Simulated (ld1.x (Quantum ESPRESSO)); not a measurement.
# revPBE RRKJ dataset for Li, non-relativistic all-electron reference.

Input for ld1.x (Quantum ESPRESSO) 7.5:

```
&input
   title='Li', zed=3., rel=0, dft='REVPBE', iswitch=3,
   config='[He] 2s1 2p0 3d-2',
   nld=3, rlderiv=4.55, eminld=-2.0, emaxld=5.0, deld=0.02
 /
 &inputp
   pseudotype=2, tm=.false., rho0=0.01, lloc=-2, rcloc=3.90,
   nlcc=.true., rcore=2.25,
   file_pseudopw='Li.UPF', file_wfcaegen='ae.wfc', file_wfcncgen='nc.wfc', file_beta='beta', file_chi='chi'
 /
3
2S  1  0   1.00   0.00  3.40  3.40  0.0
2P  2  1   0.00   0.00  4.20  4.20  0.0
3D  3  2  -2.00   0.30  4.05  4.05  0.0
 &test
   configts(1)='2s1 2p0'
 /
```

Command:

```bash
ld1.x < Li.in > Li.out
```

Resulting log (shortened: banner, matrices, multipoles, cross overlaps and the repeated all-electron block are left out):

```
[... start of the log left out ...]
     Exc  =      -3.630905 Ry,      -1.815453 Ha,     -49.400983 eV

     normalization and overlap integrals

     s(1S/1S) =  1.000000  <r> =   0.5802  <r2> =    0.4628  r(max) =   0.3593
     s(2S/2S) =  1.000000  <r> =   3.9169  <r2> =   18.2794  r(max) =   3.1626
     s(2P/2P) =  1.000000  <r> =   5.1197  <r2> =   32.5491  r(max) =   3.8148

     ------------------------ End of All-electron run ------------------------

     --------------------- Generating NC pseudopotential ---------------------

      Generating local potential from pseudized AE potential:
      Matching radius rcloc =   3.9000
      Enforcing V''(0)=0 (lloc=-2)

      Local pseudo, rcloc= 3.863 Estimated cut-off energy=     1.54 Ry

      Computing core charge for nlcc:

       r > 2.26 : true rho core
       r < 2.26 : rho core = a sin(br)/r    a=   0.02  b=   1.25

      Integrated core pseudo-charge :   0.03
     Message from routine compute phi:
     negative determinant

      ld=  -0.059669 f2ae  0.112070 faenor  0.435319
           0        1018        1017   99.622466989020197

 %%%%%%%%%%%%%%%%%%%%%%%%%%%%%%%%%%%%%%%%%%%%%%%%%%%%%%%%%%%%%%%%%%%%%%%%%%%%%%
     Error in routine compute_chi (1):
     n is too large
 %%%%%%%%%%%%%%%%%%%%%%%%%%%%%%%%%%%%%%%%%%%%%%%%%%%%%%%%%%%%%%%%%%%%%%%%%%%%%%

     stopping ...
```

The run stopped because the Bessel-function wave could not be built (negative determinant in compute_phi), and the routine for χ then failed on it.

The run took about 0.06 s on one core of a shared server CPU.
